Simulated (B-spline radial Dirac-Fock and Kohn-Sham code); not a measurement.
Magnetic form factor of the 3d shell of No⁷⁹⁺

System: No⁷⁹⁺, configuration [Ar] 3d5.

The computed values come from a radial atomic solver: Dirac-Fock orbitals of the configuration average with a finite nucleus. ⟨j_K⟩ is the integral of the 3d radial density with the spherical Bessel function j_K(4πsr), s = sin θ/λ.

```
s (Å⁻¹)    ⟨j0⟩    ⟨j2⟩    ⟨j4⟩
      0  1.0000  0.0000  0.0000
   0.05  0.9997  0.0001  0.0000
    0.1  0.9989  0.0004  0.0000
   0.15  0.9975  0.0010  0.0000
    0.2  0.9956  0.0018  0.0000
   0.25  0.9931  0.0028  0.0000
    0.3  0.9900  0.0040  0.0000
   0.35  0.9864  0.0054  0.0000
    0.4  0.9823  0.0070  0.0000
   0.45  0.9777  0.0089  0.0000
    0.5  0.9725  0.0109  0.0000
    0.6  0.9607  0.0156  0.0001
    0.7  0.9469  0.0210  0.0002
    0.8  0.9312  0.0271  0.0003
    0.9  0.9137  0.0339  0.0005
      1  0.8945  0.0412  0.0007
    1.1  0.8738  0.0490  0.0011
    1.2  0.8517  0.0573  0.0015
    1.4  0.8037  0.0749  0.0026
    1.6  0.7517  0.0933  0.0043
```

Radial moments of the shell: ⟨r²⟩ = 0.01512, ⟨r⁴⟩ = 0.0003832, ⟨r⁶⟩ = 1.462e-05 in powers of bohr.
